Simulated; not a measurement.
Cu(en)(CN)2 (C4H8CuN4), 17 atoms. Hardware: 4 threads of Arm Neoverse V2 on a shared host.

Problem. How many basis functions does each of these runs have, and roughly what does it cost? BLYP-D4/def2-TZVP, charge -1 triplet at the geometry of the charge 0 doublet, energy, from earlier orbitals; PBE0-D4/def2-TZVP, charge -1 triplet at the geometry of the charge 0 doublet, energy; r2SCAN-D4/def2-TZVP, charge 0 doublet, energy, from earlier orbitals; PBE0-D4/def2-TZVP, charge 0 doublet, energy, from earlier orbitals; PBE0-D4/def2-TZVP, charge 1 singlet at the geometry of the charge 0 doublet, energy; PBE-D4/def2-TZVP, charge 1 triplet at the geometry of the charge 0 doublet, energy, from earlier orbitals; PBE-D4/def2-TZVP, charge -1 singlet at the geometry of the charge 0 doublet, energy, from earlier orbitals; BLYP-D4/def2-TZVP, charge 1 triplet at the geometry of the charge 0 doublet, energy, from earlier orbitals; PBE-D4/def2-TZVP, charge 1 singlet at the geometry of the charge 0 doublet, energy, from earlier orbitals; LC-ωPBE/def2-TZVP, charge 0 doublet, energy, from earlier orbitals; PBE-D4/def2-TZVP, charge -1 triplet at the geometry of the charge 0 doublet, energy, from earlier orbitals; PBE-D4/def2-SVP, charge 0 doublet, energy, from earlier orbitals.

Solution. Other jobs shared the machine, so times can vary by a factor of up to 3. A dash marks memory too small to be measured apart from the calling script's.

| run | functions | fitting or Cholesky vectors | wall time | peak host memory (GiB) |
| --- | --- | --- | --- | --- |
| PBE-D4/def2-TZVP, charge -1 singlet at the geometry of the charge 0 doublet, energy, from earlier orbitals | 341 | 2145 | 6 s | – |
| PBE-D4/def2-TZVP, charge 1 singlet at the geometry of the charge 0 doublet, energy, from earlier orbitals | 341 | 2145 | 6 s | – |
| PBE-D4/def2-SVP, charge 0 doublet, energy, from earlier orbitals | 183 | 2168 | 6 s | – |
| PBE0-D4/def2-TZVP, charge 1 singlet at the geometry of the charge 0 doublet, energy | 341 | 2234 | 11 s | 1.5 |
| PBE-D4/def2-TZVP, charge -1 triplet at the geometry of the charge 0 doublet, energy, from earlier orbitals | 341 | 2145 | 14 s | 0.79 |
| BLYP-D4/def2-TZVP, charge -1 triplet at the geometry of the charge 0 doublet, energy, from earlier orbitals | 341 | 2145 | 14 s | 0.79 |
| PBE-D4/def2-TZVP, charge 1 triplet at the geometry of the charge 0 doublet, energy, from earlier orbitals | 341 | 2145 | 17 s | 0.79 |
| LC-ωPBE/def2-TZVP, charge 0 doublet, energy, from earlier orbitals | 341 | 2145 | 18 s | 1.2 |
| r2SCAN-D4/def2-TZVP, charge 0 doublet, energy, from earlier orbitals | 341 | 2145 | 26 s | 0.86 |
| PBE0-D4/def2-TZVP, charge 0 doublet, energy, from earlier orbitals | 341 | 2234 | 36 s | 1.7 |
| BLYP-D4/def2-TZVP, charge 1 triplet at the geometry of the charge 0 doublet, energy, from earlier orbitals | 341 | 2145 | 37 s | 1.7 |
| PBE0-D4/def2-TZVP, charge -1 triplet at the geometry of the charge 0 doublet, energy | 341 | 2234 | 38 s | 1.7 |
